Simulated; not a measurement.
Reactions of CH$_{6}$BNSi (`[SiH3]B1CN1`).

Calculated with an electronic-structure code (gas phase, PBE0-D4/def2-TZVP geometries, no zero-point term in ΔE). CCSD(T)/CBS adds triple-zeta CCSD(T) − MP2 to the extrapolated MP2 energy (def2 sets, frozen cores). This one scheme is used for every species. Double bonds are as drawn, so ΔE can hold a change between cis and trans. DFT in def2-TZVPP. Elements past krypton have def2 core potentials. For Br, Sn outer-core shells are correlated without core-valence functions, which leaves a few kJ/mol of doubt a bond. Scalar relativity is left out up to krypton. Each species was taken in one conformer, which may not be the lowest. Close contacts that the SMILES don't draw, and that count in the energies: Si···N 2.39 Å in `B1NC[SiH2]1`.

| reaction | CCSD(T)/CBS(def2) (eV) |
| --- | --- |
| `[SiH3]B1CN1` + `OBCl` → `[SiH3]BCl` + `OB1CN1` | 0.69 |
| `[SiH3]B1CN1` + `CNBBr` → `BrB1CN1` + `CNB[SiH3]` | 0.29 |
| `[SiH3]B1CN1` → `B1NC[SiH2]1` | -0.90 |
| `[SiH3]B1CN1` + BH₃ → `BB1CN1` + SiH₄ | ? |
| `[SiH3]B1CN1` + `C=NC=O` → `O=C/N=C\[SiH3]` + `B1CN1` | 0.10 |
| `[SiH3]B1CN1` + `[BH2][SnH2][CH3]` → `[CH3][SnH2][BH][SiH3]` + `B1CN1` | 0.04 |
| `[SiH3]B1CN1` + `C[SiH](Cl)[SiH2]O` → `O[SiH2][SiH]([SiH3])Cl` + `CB1CN1` | ? |
| `[SiH3]B1CN1` + `FB[SiH2][SiH3]` → `[SiH3]B[SiH2][SiH3]` + `FB1CN1` | ? |
| `[SiH3]B1CN1` + `F[Si](F)(F)B(Cl)Cl` → `ClB(Cl)B1CN1` + `F[Si](F)(F)[SiH3]` | -0.20 |
| `[SiH3]B1CN1` + `FC/C=C/Br` → `FC/C=C/[SiH3]` + `BrB1CN1` | -1.31 |

**Question.** Fill in the missing values. (An estimate is asked.)

**Answer.** The program gave: `[SiH3]B1CN1` + BH₃ → `BB1CN1` + SiH₄: -0.08 eV; `[SiH3]B1CN1` + `C[SiH](Cl)[SiH2]O` → `O[SiH2][SiH]([SiH3])Cl` + `CB1CN1`: -0.08 eV; `[SiH3]B1CN1` + `FB[SiH2][SiH3]` → `[SiH3]B[SiH2][SiH3]` + `FB1CN1`: +0.36 eV.

Largest T1 diagnostic: 0.017, for `O=C/N=C\[SiH3]`.

Wall-clock times of runs on species here (4 to 13 atoms): PBE0-D4/def2-TZVPP single point (27 runs), 0.45 to 5.5 s each; PBE0-D4/def2-TZVP vibrational analysis (23 runs), 3.5 s to 3.5 min each. They ran on 2 to 4 threads of various AMD EPYC, Arm Neoverse and Intel Xeon processors (where recorded). Some hosts were shared, so the times are rough. The program was a development build.
